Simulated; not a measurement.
Consider the redistribution: `[Cl][SnH]([Cl])[Cl]` + `C#[C][In]([F])[F]` → `C#[C][SnH]([Cl])[Cl]` + `[F][In]([F])[Cl]`.

Computed with an electronic-structure code on PBE0-D4/def2-TZVP structures; ΔE is electronic, products minus reactants. CBS: MP2 limit from def2 TZ/QZ plus the TZ coupled-cluster correction, frozen cores. DFT in def2-TZVPP. HSE06 is defined as in plane-wave codes. def2 core potentials past Kr. For In, Sn outer-core shells are correlated without core-valence functions, which leaves a few kJ/mol of doubt a bond.

| level | ΔE (kJ/mol) | difference from CCSD(T)/CBS |
| --- | --- | --- |
| LDA (SPW92) | 3.2 | 5.4 |
| BLYP-D4 | -0.1 | 2.1 |
| PBE0-D4 | -1.2 | 1.0 |
| r2SCANh-D4 | -1.2 | 1.0 |
| r2SCAN0-D4 | -1.5 | 0.7 |
| ωB97X-V | -1.5 | 0.7 |
| B2PLYP | -2.5 | -0.3 |
| PBE | 0.2 | 2.4 |
| HSE06 | -1.1 | 1.1 |
| CAM-B3LYP | -0.6 | 1.6 |
| CCSD/def2-SVP | -7.9 | -5.7 |
| CCSD(T)/def2-TZVPP | -4.4 | -2.2 |
| HF/def2-QZVPP | -6.5 | -4.3 |
| MP2/def2-QZVPP | -2.4 | -0.2 |
| SCS-MP2/def2-QZVPP | -3.4 | -1.2 |
| HF/CBS(def2) | -6.4 | -4.2 |
| CCSD(T)/CBS | -2.2 | 0 |

Question: What do rigid-rotor, harmonic-oscillator terms from PBE0-D4/def2-TZVP frequencies (298.15 K, 1 bar) make of the CCSD(T)/CBS value? (Best estimate.)

Answer: The calculation gave: ΔZPE = +0.5 kJ/mol, ΔH = -1.8 kJ/mol, ΔS = 9 J/(mol·K), ΔG = -4.5 kJ/mol.

Largest T1 diagnostic among the species: 0.017.

At CCSD(T), def2-SVP lies −5.8 kJ/mol from the extrapolated value and def2-TZVPP −2.2 kJ/mol. Leaving LDA and LC-ωPBE aside and taking each functional with its dispersion term where it has one, the values, not all of them listed here, spread over 3.7 kJ/mol, from B97M-V to PBE-D4. LDA lies +3.0 kJ/mol from PBE without D4.

CCSD(T)/CBS has its own doubt, a few kJ/mol and more with outer-core shells, so smaller differences from it don't rank the levels.

Wall times of runs on species here (4 to 7 atoms): BLYP-D4/def2-TZVPP single point (4 runs), 1.3 to 1.6 s each; CCSD(T)/def2-SVP single point (4 runs), 1.8 to 3.9 s each; wB97X-V/def2-TZVPP single point (4 runs), 4.3 to 6.5 s each; CCSD(T)/def2-TZVPP single point (4 runs), 28 s to 1.7 min each. They ran on 2 to 4 threads of Arm Neoverse V1 or Arm Neoverse V2 (where recorded). Some hosts were shared, and the program was a development build.
